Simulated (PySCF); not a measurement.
## [Hf(NCS)2]2+ at several levels of theory

Computed with PySCF 2.14.0 (density fitting, no spin-orbit coupling) at the geometry relaxed with PBE0:

```xyz
7
[Hf(NCS)2]2+ (singlet)
Hf    0.0000    0.0000   -1.1999
N     1.5086    0.0000   -0.0527
C     2.4082    0.0000    0.8141
S     3.5262    0.0000    1.8511
N    -1.5086    0.0000   -0.0527
C    -2.4082    0.0000    0.8141
S    -3.5262    0.0000    1.8511
```

| level | basis | state | HOMO (eV) | gap (eV) | charge on Hf1 (e) | dipole about the centre of mass (D) | largest force component (eV/Å) |
| --- | --- | --- | --- | --- | --- | --- | --- |
| PBE0 | Hf def2-SVP with ECP60, N def2-SVP, C def2-SVP, S def2-SVP | singlet | -16.17 | 3.31 | 1.65 | 1.06 | 0.00 |
| HF | the same | singlet | -18.32 | 8.12 | 2.05 | 3.21 | 0.97 |
| PBE0 | Hf def2-TZVP with ECP60, N def2-TZVP, C def2-TZVP, S def2-TZVP | singlet | -16.06 | 3.27 | 1.79 | 0.91 | 0.52 |

Charges are Mulliken's, which hang on the basis. The relaxation used the grid (50, 194), these runs (75, 302) or, all-electron (x2c bases, spin-free X2C Hamiltonian), (99, 590).

Q: What does revPBE with Hf def2-SVP with ECP60, N def2-SVP, C def2-SVP, S def2-SVP give here?

A: state singlet, HOMO (eV) -15.12, gap (eV) 1.60, charge on Hf1 (e) 1.51, dipole about the centre of mass (D) 0.36, largest force component (eV/Å) 0.97. Time: 6.8 s on 2 threads of Intel(R) Xeon(R) 6975P-C (Granite Rapids), on a shared host, from an already converged density.

In the first row's basis the gap widens with exact exchange: 1.6 eV for revPBE (none); 3.3 eV for PBE0 (a fixed share); 8.1 eV for Hartree–Fock (rising or full at long range).
